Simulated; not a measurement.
The structure below was handed to an optimiser as a first guess. Si(OMe)4, ligands placed rigidly round Si3: tetrahedral.

```xyz
21

C      0.3287     0.3931     2.7343
O     -0.3943    -0.4598     1.8827
Si    -0.3943    -0.4598     0.2574
O      1.1376    -0.4598    -0.2842
C      1.6224     0.1054    -1.4747
O     -1.1607     0.8677    -0.2846
C     -0.9104     2.1985     0.0911
O     -1.1602    -1.7864    -0.2842
C     -0.8797    -2.5106    -1.4566
H     -0.0670     1.4077     2.6779
H      1.3851     0.4125     2.4623
H      0.2180     0.0100     3.7497
H      2.7108     0.0392    -1.4481
H      1.3208     1.1512    -1.5616
H      1.2406    -0.4418    -2.3370
H     -1.2005     2.3607     1.1297
H      0.1482     2.4422    -0.0191
H     -1.5035     2.8402    -0.5621
H     -0.8509    -1.8501    -2.3257
H      0.0833    -3.0142    -1.3668
H     -1.6741    -3.2457    -1.5804
```
Charge 0, spin multiplicity 1.

Q: What does the optimisation end at, by B3LYP (VWN5)/def2-SVP, restricted?

A: After 49 energy evaluations the energy has fallen by 9.73 kcal/mol and the intended bonds are there, in a shape that is tetrahedral. The end point (S4): minimum.

Final geometry:
```xyz
21

C      0.4304    -0.2793     2.6901
O     -0.3689     0.1315     1.6008
Si    -0.0001    -0.0001     0.0002
O      1.5851     0.4222    -0.1555
C      2.4138     0.1993    -1.2770
O     -1.0662     0.9596    -0.8108
C     -1.4927     2.2533    -0.4387
O     -0.1503    -1.5137    -0.6337
C     -1.3515    -2.1732    -0.9744
H      0.0275     0.1694     3.6123
H      1.4793     0.0434     2.5701
H      0.4171    -1.3784     2.8087
H      3.4622     0.3611    -0.9787
H      2.1786     0.9005    -2.0986
H      2.3115    -0.8307    -1.6609
H     -1.7662     2.3003     0.6298
H     -0.7074     3.0079    -0.6290
H     -2.3766     2.5199    -1.0403
H     -2.0303    -1.5147    -1.5439
H     -1.1085    -3.0500    -1.5960
H     -1.8868    -2.5280    -0.0745
```

On the way the run lingered on a plateau 2.79 kcal/mol above its end. Bonds are judged by distance (1.2 times the sum of covalent radii, 1.32 for bridging hydrogen, 1.5 where pieces are held stiffly; atoms across a flat four-ring of two O, N, S or halogen bridges, and doubly bridged s-block atoms, are not joined).
